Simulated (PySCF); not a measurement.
Two-component Hartree-Fock for Md⁹¹⁺ (mendelevium, charge +91)

Start: [Ne]. Calculated with PySCF 2.14 in an even-tempered Gaussian basis (16 s from 96 bohr⁻², ratio 2.4; 14 p from 120 bohr⁻², ratio 2.4; 5 d from 420 bohr⁻², ratio 2.6; 4 f from 630 bohr⁻², ratio 2.6): generalised Hartree-Fock with the X2C-1e Hamiltonian and a Gaussian nucleus; one run each with spin-orbit coupling (SO) switched off, then screened by Boettger's factors.

```csv
spinor shell,electrons,"ε, spin-free (eV)","ε, screened SO (eV)",weight of nominal j (screened SO),"rms radius, screened SO (bohr)"
1s1/2,2,-156789.9,-156681.4,1.000,0.0131
2s1/2,2,-38220.2,-38192.4,1.000,0.0526
2p1/2,2,-32608.4,-37391.7,1.000,0.0436
2p3/2,4,-32608.4,-31060.9,1.000,0.0538
```

```tsv
quantity	spin-free	screened SO
E (hartree)	-22560.17541	-22688.13273
M_J	0	0
⟨J²⟩	0.000	0.000
⟨L²⟩	0.000	0.155
⟨S²⟩	0.000	0.155
```

Breit and QED terms are absent; they matter most for the inner s and p1/2 levels.

Densities and radii are taken from the X2C orbitals without a picture-change correction, which distorts them close to the nucleus.

Without spin-orbit coupling the j labels of p, d and f shells carry no meaning; the spin-free column gives the mean over the occupied spinors of each nl shell.
